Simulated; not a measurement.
Ideal-gas functions of `[CH2]1[SiH2][SbH]1` at 400 K and 1 bar, from a frequency run at PBE0-D4/def2-TZVP.

Molar mass 166.9 g/mol, point group C1 (symmetry number 1), electronic degeneracy 1, moments of inertia 41.765, 185.602, 212.056 u Å². Harmonic wavenumbers (cm⁻¹, unscaled): 329, 343, 412, 472, 533, 576, 629, 757, 771, 860, 890, 925, 1376, 1946, 2241, 2266, 3140, 3228.

Use S(trans) = R[1.5 ln M + 2.5 ln T − 1.1517]; rotational temperatures θ = 24.2544 K / I; S(rot) = R[ln(√π/σ · √(T³/θAθBθC)) + 1.5]; for each mode x = 1.438777 ν̃/T, S = R[x/(eˣ − 1) − ln(1 − e⁻ˣ)] and H = RT x/(eˣ − 1); 1 cm⁻¹ = 0.0119627 kJ/mol; R = 8.31446 J/(mol·K).

Task: By hand: the entropy, in J/(mol·K).

Result: Translation 178.8. Rotation: θ = 0.5807, 0.1307, 0.1144 K, giving 111.7. Vibration, mode by mode: 7.38, 7.08, 5.77, 4.85, 4.07, 3.60, 3.10, 2.16, 2.07, 1.61, 1.48, 1.33, 0.35, 0.06, 0.02, 0.02, 0.00, 0.00, in all 44.9. Electronic 0.0. Sum 335.4 J/(mol·K).

Task: By hand: H − E and G − E in kJ/mol, counted from the electronic energy.

Result: Zero-point energy ½ × 21694 × 0.0119627 = 129.8; thermal vibration 11.9; translation, rotation and pV give 4 RT = 13.3. H − E = 155.0 kJ/mol, and G − E = 155.0 − 400 × 335.4/1000 = 20.8 kJ/mol.

Vibration gives 13 % of the entropy. The sum counts one conformer and one mirror image; others add a mixing term.

Wall times of runs on this molecule (8 atoms): PBE0-D4/def2-TZVP relaxation, 22 s; PBE0-D4/def2-TZVP vibrational analysis, 2 min. They ran on 2 threads of Intel Xeon 6975P-C. The hosts were shared with other jobs. The program was a development build.
